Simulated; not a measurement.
The numbers below are computed, except where a source is named.
The radium ion Ra+, configuration [Rn] 7s1 (the NIST ground configuration). Level of theory: scalar-relativistic Kohn-Sham, PBE, spin-polarised, spherical densities, point nucleus; open shells are filled with parallel spins first (spin-orbit coupling, left out, can overturn this in heavy ions) (a radial shooting solver on a logarithmic mesh with Libxc functionals).

Normalised radial functions P(r) = r R(r), r in bohr:

```
   r/bohr * 6p up, o 7s up (the largest magnitude, 0.799, reaches the edge; | marks zero, & curves that meet)
 0.001266                             *o
 0.002045                             *o
 0.003305                             *o
 0.005341                             |&
 0.008632                             |o*
  0.01395                             o  *
  0.02254                            o|   *
  0.03643                           o |    *
  0.05888                            o|*
  0.09515                       *     | o
   0.1538                         *   |o
   0.2485                         o   |       *
   0.4016                             |o*
    0.649               *             |     o
    1.049                      o      |    *
    1.695                       o     |                          *
    2.739                             |            o    *
    4.427                             |   *             o
    7.154                             *      o
    11.56                             *o
```

6p up: eigenvalue -22.249 eV, 4 radial nodes at r = 0.0631, 0.180, 0.419, 0.978 bohr, <r> = 2.09 bohr, 90 % of the charge inside 3.03 bohr. 7s up: eigenvalue -7.983 eV, 6 radial nodes at r = 0.0166, 0.0677, 0.174, 0.384, 0.835, 1.99 bohr, <r> = 4.28 bohr, 90 % of the charge inside 6.14 bohr.

The run behind this took 0.34 s of wall time on one thread (processor not recorded).
